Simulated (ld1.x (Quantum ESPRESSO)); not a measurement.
**Scattering properties, RRKJ potential for C**

ld1.x (Quantum ESPRESSO) 7.5 input, shortened:

```
&input
   title='C', zed=6., rel=1, dft='PZ', iswitch=3,
   config='[He] 2s1 2p3'
 /
 &inputp
   pseudotype=2, tm=.false., lloc=0,
   nlcc=.false.
 /
2
2P  2  1   3.00   0.00  2.70  2.70  0.0
2S  1  0   1.00   0.00  1.00  1.00  0.0
 &test
   configts(1)='2s1 2p3'
 /
```

The phase is arctan(r·u′/u) with u = r·R(r), unwrapped; energies in Ry, scanned from -3 to 5 Ry. A pole is an energy at which the radial function vanishes at the test radius. The pseudo phase is shifted by a multiple of π to meet the all-electron one at the reference energy, and phase errors are pseudo minus all-electron; the curves can meet again beyond the range given. Levels narrower than the energy grid can be missing from the lists of poles.

| channel | radius (bohr) | reference energy (Ry) | poles, all-electron | poles, pseudo | unbroken range about the reference energy with phases within 0.05 rad | phase error 1 Ry above the reference energy (rad) |
| --- | --- | --- | --- | --- | --- | --- |
| s | 2.94 | -1.04 | -0.85, 3.42 | -0.85, 3.38 | the whole range | -0.001 |
| p | 2.94 | -0.43 | -0.18, 3.40 | -0.18, 4.19 | below 0.7 | +0.033 |

Phases in the s channel:

```tsv
E (Ry)	all-electron	pseudo
-3.00	1.352	1.352
-2.52	1.323	1.323
-2.04	1.274	1.274
-1.56	1.145	1.145
-1.08	-0.923	-0.923
-0.60	-1.721	-1.721
-0.12	-1.870	-1.870
0.36	-2.057	-2.058
0.84	-2.552	-2.561
1.32	-3.785	-3.800
1.80	-4.355	-4.361
2.28	-4.542	-4.546
2.76	-4.634	-4.638
3.24	-4.694	-4.698
3.72	-4.741	-4.745
4.20	-4.785	-4.790
4.68	-4.833	-4.842
```

The run behind this took 0.91 s of wall time on one thread (processor not recorded).
